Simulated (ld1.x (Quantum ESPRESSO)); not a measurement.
**mendelevium (Md): PAW pseudisation with PBEsol, scalar-relativistic reference atom.**

ld1.x (Quantum ESPRESSO) 7.5 input, shortened:

```
&input
   title='Md', zed=101., rel=1, dft='PBESOL', iswitch=3,
   config='[Rn] 5f12 6d1 7s1 7p0'
 /
 &inputp
   pseudotype=3, lpaw=.true., tm=.true., lloc=-1, rcloc=3.10,
   nlcc=.false.,
   which_augfun='BESSEL', rmatch_augfun=1.30
 /
6
6S  1  0   2.00   0.00  1.55  1.85  0.0
7S  2  0   1.00   0.00  1.55  1.85  0.0
6P  2  1   6.00   0.00  2.30  3.28  0.0
7P  3  1   0.00   0.00  2.30  3.28  0.0
6D  3  2   1.00   0.00  2.90  4.00  0.0
6D  3  2   0.00   0.25  2.90  4.00  0.0
 &test
   configts(1)='6s2 6p6 6d1 7s1 7p0'
 /
```

All-electron outer shells of the reference configuration (PBEsol, scalar-relativistic, ld1.x):

```
shell  level (eV)  outermost node (bohr)  outermost maximum (bohr)
   6s      -73.34                   0.65                      1.12
   6p      -35.54                   0.75                      1.36
   5f      -17.17                   0.36                      0.80
   7s      -10.66                   1.45                      2.89
   6d       -7.55                   0.89                      2.06
   7p       -5.58                   1.88                      4.04
```

**Question.** Does the generator finish with these settings?

**Answer.** Yes, a potential is produced.

**Question.** Estimate the cutoffs (Ry, on a coarse ladder) from which the occupation-weighted sum of valence levels, in a spherical-Bessel basis at the reference potential, stays within 10 and 1 mRy of its value at 400 Ry.

**Answer.** 18 Ry and 30 Ry.

**Question.** What does a ghost test show?

**Answer.** No extra level below or beside the all-electron valence levels (s, p, d, f tested).

**Question.** Is the overlap operator S = 1 + Σ q|β⟩⟨β| positive definite (Bessel basis up to 400 Ry)?

**Answer.** Yes: its lowest eigenvalue is 0.10 (d channel).

**Question.** Tests: 6s2 6p6 6d1 7s2 7p0; 6s2 6p6 6d1 7s0 7p0; 6s2 6p6 6d0 7s0 7p0; 6s2 6p6 6d2 7s1 7p0; 6s2 6p6 6d1 7s1 7p1; 6s2 6p6 6d1 7s1.5 7p0; 6s1 6p6 6d1 7s2 7p0. Which has the largest error in its energy relative to the reference configuration, and how large is it?

**Answer.** 6s2 6p6 6d1 7s1 7p1, with -7003 meV (all-electron minus pseudo) on -3.67 eV.

The run behind this took 14 s (wall time) on one thread (processor not recorded).
